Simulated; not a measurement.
Ionisation ladder of rubidium, from Rb I to Rb XXII. Each ion is in the ground configuration listed by NIST, and IE = E(next ion) - E(this ion). Calculated with a radial shooting solver on a logarithmic mesh with Libxc functionals: scalar-relativistic Kohn-Sham, PBE, spin-unpolarised, spherical densities, point nucleus.

| species | configuration | E (hartree) | IE, Delta-SCF (eV) | -e(HOMO) (eV) | HOMO | <r> HOMO (bohr) | IE, NIST (eV) | kind | error (eV) |
|---|---|---|---|---|---|---|---|---|---|
| Rb I | [Kr] 5s1 | -2981.19647 | 4.154 | 2.232 | 5s | 5.25 | 4.177 | exp. | -0.024 |
| Rb II | [Kr] | -2981.04383 | 27.606 | 21.651 | 4p | 1.71 | 27.290 | exp. | +0.316 |
| Rb III | [Ar] 3d10 4s2 4p5 | -2980.02934 | 40.164 | 33.739 | 4p | 1.64 | 39.247 | semi-emp. | +0.917 |
| Rb IV | [Ar] 3d10 4s2 4p4 | -2978.55335 | 53.569 | 46.745 | 4p | 1.57 | 52.2 | semi-emp. | +1.369 |
| Rb V | [Ar] 3d10 4s2 4p3 | -2976.58472 | 67.703 | 60.535 | 4p | 1.52 | 68.4 | theory | -0.737 |
| Rb VI | [Ar] 3d10 4s2 4p2 | -2974.09669 | 82.460 | 75.000 | 4p | 1.47 | 83 | theory | -0.440 |
| Rb VII | [Ar] 3d10 4s2 4p1 | -2971.06633 | 97.746 | 90.039 | 4p | 1.42 | 98.67 | semi-emp. | -0.924 |
| Rb VIII | [Ar] 3d10 4s2 | -2967.47424 | 134.13 | 125.52 | 4s | 1.28 | 132.8 | semi-emp. | +1.3 |
| Rb IX | [Ar] 3d10 4s1 | -2962.54493 | 151.74 | 142.86 | 4s | 1.25 | 150.63 | exp. | +1.1 |
| Rb X | [Ar] 3d10 | -2956.96866 | 277.50 | 257.80 | 3d | 0.511 | 277.1 | exp. | +0.4 |
| Rb XI | [Ar] 3d9 | -2946.77070 | 318.22 | 297.61 | 3d | 0.497 | 313 | theory | +5.1 |
| Rb XII | [Ar] 3d8 | -2935.07637 | 360.73 | 339.24 | 3d | 0.485 | 356 | theory | +4.7 |
| Rb XIII | [Ar] 3d7 | -2921.81969 | 404.99 | 382.64 | 3d | 0.473 | 400 | theory | +5.0 |
| Rb XIV | [Ar] 3d6 | -2906.93656 | 450.95 | 427.76 | 3d | 0.461 | 443 | theory | +7.9 |
| Rb XV | [Ar] 3d5 | -2890.36453 | 498.56 | 474.56 | 3d | 0.451 | 502 | theory | -3.4 |
| Rb XVI | [Ar] 3d4 | -2872.04270 | 547.80 | 523.00 | 3d | 0.441 | 550 | theory | -2.2 |
| Rb XVII | [Ar] 3d3 | -2851.91157 | 598.61 | 573.04 | 3d | 0.432 | 601 | theory | -2.4 |
| Rb XVIII | [Ar] 3d2 | -2829.91305 | 650.97 | 624.64 | 3d | 0.423 | 654 | theory | -3.0 |
| Rb XIX | [Ar] 3d1 | -2805.99048 | 704.82 | 677.76 | 3d | 0.415 | 706 | theory | -1.2 |
| Rb XX | [Ar] | -2780.08872 | 863.26 | 838.21 | 3p | 0.448 | 857 | semi-emp. | +6.3 |
| Rb XXI | [Ne] 3s2 3p5 | -2748.36460 | 914.25 | 888.84 | 3p | 0.442 | 905 | semi-emp. | +9.0 |
| Rb XXII | [Ne] 3s2 3p4 | -2714.76640 | 965.94 | 940.19 | 3p | 0.437 | 959 | semi-emp. | +7.0 |

Reference values: NIST Atomic Spectra Database (exp. = measured, semi-emp. = semi-empirical, theory = theoretical value adopted there). Errors are taken from the NIST values before rounding. The ionisation energy per charge of the ion left behind rises most, in proportion, at Rb II ([Kr]), from 4.154 to 13.803 eV. Against the entries that are not theoretical the mean signed error is +0.8 % and the largest +2.6 %. Spin polarisation and multiplet splitting are left out, so open shells lie too high by an amount that depends on their filling.

Beside tabulated values, note that spin-unpolarised runs miss the spin-polarisation part of the exchange energy of open shells.

Cost: 23 timed runs behind this needed 0.06 to 0.11 s of wall time each (median 0.08 s), on one thread (processor not recorded).
